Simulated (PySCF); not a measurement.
Input for PySCF:
```python
from pyscf import gto, scf, dft

mol = gto.Mole()
mol.atom = '''
    S    -0.00000000   -0.00000000   -0.95002097
    S     0.00000000    0.00000000    0.95002097
'''
mol.basis = 'aug-cc-pvdz'
mol.spin = 2
mol.verbose = 3
mol.build()

mf = dft.UKS(mol)
mf.xc = 'b97m_v'
mf = mf.density_fit(auxbasis='def2-universal-jkfit')
mf.kernel()
```

Task: Estimate the HOMO energy that DF-B97M-V/aug-cc-pVDZ run with PySCF returns for this input.

Result: -6.12 eV

Task: What is the computed total energy (DF-B97M-V/aug-cc-pVDZ)?

Result: -796.171464 Ha

Task: What nuclear repulsion energy does DF-B97M-V/aug-cc-pVDZ give?

Result: 71.2981 Eh

These values belong to the state on which the SCF converged, which isn't shown to be the lowest.
